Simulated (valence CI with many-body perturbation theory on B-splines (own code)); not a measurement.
## Fl³¹⁺: calculated level list

Level of theory: valence CI with perturbative core correlation (CI+MBPT): five valence electrons over a frozen Dirac-Fock core [Xe] 4f14 5d10, a basis of 7 s, 7 p, 7 d, 7 f, 4 g, 2 h functions for each j, with the one-electron correlation potential Σ1, the two-electron term Σ2, the three-electron term Σ3, Breit, model QED; selected CI, second order for the rest, scaled by the run's own slope (own B-spline code, finite nucleus).

No measured spectrum was set against this ion. As an estimate, large intervals hold to a few tenths of a per cent, small ones and those within an open d or f shell to about a per cent. Among the levels kept, up to 1100 cm⁻¹ of a level comes from second order outside the variational space, and about a tenth of that is noise between levels of different J, which matters for small intervals. The start configuration was taken from a lighter ion of the sequence.

Levels 46 to 90 of 211, with energies above the lowest level, (5f5/2^5) J=5/2. "Leading %" is the weight of the configuration and term that name the level; weights of strongly mixed levels are sums over their largest components and can fall short. In the jj column 3d3/2^4 stands for four electrons in 3d with j = 3/2. Lifetimes count E1, E2, E3, M1 and M2 decay at the calculated energies, and are blank where another channel may lead or the interval is too uncertain; long ones can be off by a factor of two.

```csv
No.,Configuration,Term,J,E (cm⁻¹),Leading %,Lifetime,g,Second component,Leading jj
46,5f⁵,⁴G°,7/2,157190,20,138 μs,1.160,19 % 5f⁵ ²F°,5f5/2^3 5f7/2^2 (51 %)
47,5f⁴6s,²G,7/2,157640,34,5.68 μs,0.976,17 % 5f⁴6s ⁶G,5f5/2^3 5f7/2 6s (90 %)
48,5f⁴6s,⁴F,3/2,157970,34,14.4 μs,0.593,33 % 5f⁴6s ²D,5f5/2^3 5f7/2 6s (94 %)
49,5f⁵,⁶F°,9/2,157990,30,52.8 μs,1.083,22 % 5f⁵ ⁴I°,5f5/2^3 5f7/2^2 (79 %)
50,5f⁴6s,²L,15/2,159020,34,119 μs,0.961,31 % 5f⁴6s ⁴M,5f5/2^3 5f7/2 6s (96 %)
51,5f⁵,⁴P°,3/2,162340,35,161 μs,1.558,20 % 5f⁵ ⁶P°,5f5/2^3 5f7/2^2 (91 %)
52,5f⁵,⁴L°,15/2,162550,49,234 μs,1.007,22 % 5f⁵ ⁴K°,5f5/2^3 5f7/2^2 (96 %)
53,5f⁵,⁴H°,9/2,162650,33,60.5 μs,1.029,24 % 5f⁵ ⁴G°,5f5/2^3 5f7/2^2 (91 %)
54,5f⁴6s,⁴G,5/2,162740,48,1.28 μs,0.858,14 % 5f⁴6s ²F,5f5/2^3 5f7/2 6s (93 %)
55,5f⁴6s,²F,5/2,163250,27,10.7 μs,1.083,16 % 5f⁴6s ⁴F,5f5/2^3 5f7/2 6s (92 %)
56,5f⁵,²N°,19/2,165260,36,25.5 ms,1.033,31 % 5f⁵ ⁴M°,5f5/2^3 5f7/2^2 (95 %)
57,5f⁴6s,⁴G,11/2,165950,26,17.4 μs,1.156,17 % 5f⁴6s ²H,5f5/2^3 5f7/2 6s (88 %)
58,5f⁵,⁴I°,11/2,166080,23,168 μs,1.038,23 % 5f⁵ ⁴H°,5f5/2^3 5f7/2^2 (93 %)
59,5f⁵,²N°,21/2,166840,46,28.9 s,1.035,32 % 5f⁵ ²O°,5f5/2^3 5f7/2^2 (98 %)
60,5f⁵,⁴K°,13/2,167450,39,233 μs,1.002,24 % 5f⁵ ²K°,5f5/2^3 5f7/2^2 (95 %)
61,5f⁴6s,⁴F,3/2,167520,22,2.46 μs,1.178,19 % 5f⁴6s ²P,5f5/2^3 5f7/2 6s (95 %)
62,5f⁵,²M°,17/2,168370,51,6.01 ms,1.002,28 % 5f⁵ ²L°,5f5/2^3 5f7/2^2 (98 %)
63,5f⁵,²K°,13/2,169250,31,280 μs,1.026,24 % 5f⁵ ⁴I°,5f5/2^3 5f7/2^2 (96 %)
64,5f⁵,⁶F°,11/2,170810,26,112 μs,1.105,23 % 5f⁵ ²I°,5f5/2^3 5f7/2^2 (74 %)
65,5f⁴6s,⁴I,9/2,170960,28,11.7 μs,0.983,18 % 5f⁴6s ²H,5f5/2^3 5f7/2 6s (95 %)
66,5f⁵,⁴G°,5/2,171880,37,24.5 μs,0.859,30 % 5f⁵ ⁴F°,5f5/2^3 5f7/2^2 (88 %)
67,5f⁵,⁴F°,9/2,172470,23,26.5 μs,1.055,20 % 5f⁵ ⁴I°,5f5/2^3 5f7/2^2 (92 %)
68,5f⁴6s,⁴F,9/2,174680,24,28.7 μs,1.215,16 % 5f⁴6s ⁶F,5f5/2^3 5f7/2 6s (84 %)
69,5f³6s²,²D°,3/2,176240,36,4.48 μs,0.817,28 % 5f³6s² ⁴F°,5f5/2^3 6s^2 (83 %)
70,5f⁵,⁴G°,5/2,178570,39,15.3 μs,1.111,24 % 5f⁵ ⁶P°,5f5/2^3 5f7/2^2 (92 %)
71,5f⁵,⁴D°,7/2,179410,22,17.4 μs,1.103,20 % 5f⁵ ⁴F°,5f5/2^3 5f7/2^2 (85 %)
72,5f⁵,²K°,15/2,179890,39,458 μs,1.073,24 % 5f⁵ ⁴I°,5f5/2^3 5f7/2^2 (94 %)
73,5f⁴6s,⁶D,3/2,181430,54,15.0 μs,1.721,30 % 5f⁴6s ⁴P,5f5/2^3 5f7/2 6s (92 %)
74,5f⁵,²H°,11/2,183770,37,61.5 μs,0.999,22 % 5f⁵ ²I°,5f5/2^3 5f7/2^2 (93 %)
75,5f⁵,²D°,3/2,184840,28,9.03 μs,1.279,17 % 5f⁵ ⁴F°,5f5/2^3 5f7/2^2 (93 %)
76,5f⁵,⁴H°,7/2,185240,28,5.78 μs,0.937,25 % 5f⁵ ²G°,5f5/2^3 5f7/2^2 (91 %)
77,5f⁴6s,²G,7/2,185340,30,6.65 μs,0.982,17 % 5f⁴6s ⁴H,5f5/2^3 5f7/2 6s (95 %)
78,5f⁵,²H°,11/2,189190,34,89.2 μs,1.065,25 % 5f⁵ ⁴H°,5f5/2^3 5f7/2^2 (92 %)
79,5f⁵,⁴F°,9/2,189600,24,7.55 μs,1.043,23 % 5f⁵ ²G°,5f5/2^3 5f7/2^2 (86 %)
80,5f⁵,⁴G°,7/2,189730,29,45.6 μs,1.124,22 % 5f⁵ ²F°,5f5/2^3 5f7/2^2 (86 %)
81,5f⁵,²D°,5/2,190200,35,42.8 μs,1.186,29 % 5f⁵ ⁴F°,5f5/2^3 5f7/2^2 (94 %)
82,5f⁴6s,⁶G,9/2,192110,22,14.3 μs,1.218,17 % 5f⁴6s ⁴F,5f5/2^3 5f7/2 6s (76 %)
83,5f⁵,²I°,13/2,192120,29,177 μs,1.050,22 % 5f⁵ ²K°,5f5/2^3 5f7/2^2 (93 %)
84,5f⁴6s,⁴F,7/2,196250,20,12.3 μs,1.176,18 % 5f⁴6s ⁶D,5f5/2^3 5f7/2 6s (76 %)
85,5f⁴6s,⁴H,13/2,197050,26,26.3 μs,1.137,22 % 5f⁴6s ⁶I,5f5/2^3 5f7/2 6s (57 %)
86,5f⁴6s,⁶G,11/2,197910,23,26.3 μs,1.159,19 % 5f⁴6s ⁴H,5f5/2^3 5f7/2 6s (72 %)
87,5f³6s²,⁴G°,5/2,198090,38,22.5 μs,0.816,32 % 5f³6s² ²F°,5f5/2^3 6s^2 (87 %)
88,5f⁴6s,⁶D,5/2,198560,46,5.84 μs,1.440,14 % 5f⁴6s ⁴F,5f5/2^3 5f7/2 6s (70 %)
89,5f⁴6s,⁴D,1/2,199690,35,3.56 μs,1.170,35 % 5f⁴6s ²P,5f5/2^3 5f7/2 6s (88 %)
90,5f⁵,⁴P°,1/2,200170,51,27.3 μs,1.448,34 % 5f⁵ ⁴D°,5f5/2^3 5f7/2^2 (96 %)
```

Where two levels of one J and parity lie close, their mixing, g and order are uncertain.

Timing: the calculation behind this needed 20 min of wall time on one thread of Intel Xeon at 2.3 GHz. The host was shared with other jobs, which can slow a run.
